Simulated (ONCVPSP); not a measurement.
At (Z = 85), ONCV: configuration errors across variants

ONCVPSP 4.0.1 input, shortened (lines: element, Z, core and valence counts, functional; n l f; lmax; l rc ep ncon nbas qcut; lloc lpopt rc5 dvloc0; l nproj debl; icmod fcfact rcfact), revPBE, scalar-relativistic:

```
  At 85.00   10    5  -102130      upf
    1    0    2.00
    2    0    2.00
    2    1    6.00
    3    0    2.00
    3    1    6.00
    3    2   10.00
    4    0    2.00
    4    1    6.00
    4    2   10.00
    4    3   14.00
    5    0    2.00
    5    1    6.00
    5    2   10.00
    6    0    2.00
    6    1    5.00
    2
    0    1.20    0.00    4    7    8.10
    1    1.35    0.00    4    8    8.10
    2    1.55    0.00    5   10    8.00
    4    5    1.00    4.00
    0    2    0.70
    1    2    0.50
    2    1    3.00
    0    0.00    0.00
```

All-electron excitation energies from the reference (eV): (1) 5s2 5p6 5d10 6s2 6p4 10.433; (2) 5s2 5p6 5d10 6s2 6p3 29.075; (3) 5s2 5p6 5d10 6s2 6p2 56.621; (4) 5s1 5p6 5d10 6s2 6p5 195.084.

1 further variants failed, have other tests or too few solved ones, and are left out.

A true bound ghost makes a file unfit for plane-wave use even where its test errors are small: the radial tests pick states by their node count and pass the ghost by.

Errors AE − PS in meV (a dash: test not solved or not reliable):

| change | (1) | (2) | (3) | (4) | bound ghosts | GHOST(+) flags above zero |
| --- | --- | --- | --- | --- | --- | --- |
| base | -4.5 | -14 | -28 | -316 | none | s |
| s: nbas 8 | -4.5 | -13 | -28 | -340 | none | s |
| d: rc 1.2, qcut 10.3 | -4.5 | -14 | -28 | -321 | none | s |
| all radii scaled by about 1.08 (s 1.30, p 1.46, d 1.68 bohr); local potential polynomial inside 1.08 bohr (lpopt 5, dvloc0 4 Ha) | -4.7 | -14 | -29 | -463 | none | none |
| d: qcut 11.9 | -4.5 | -13 | -28 | -310 | none | s |
| local potential polynomial inside 1.10 bohr (lpopt 5, dvloc0 0 Ha) | -4.5 | -14 | -28 | -316 | none | s |
| s: nproj 3 | -4.5 | -14 | -28 | -316 | s | s |

**Question.** Give the same row for: d: rc 1.64.

**Answer.** -4.5, -14, -28, -327; bound ghosts: none; GHOST(+) flags above zero: s.

Cost: 8 timed runs behind this took 4.7 to 7 s of wall time each (median 4.9 s), on one thread (processor not recorded).
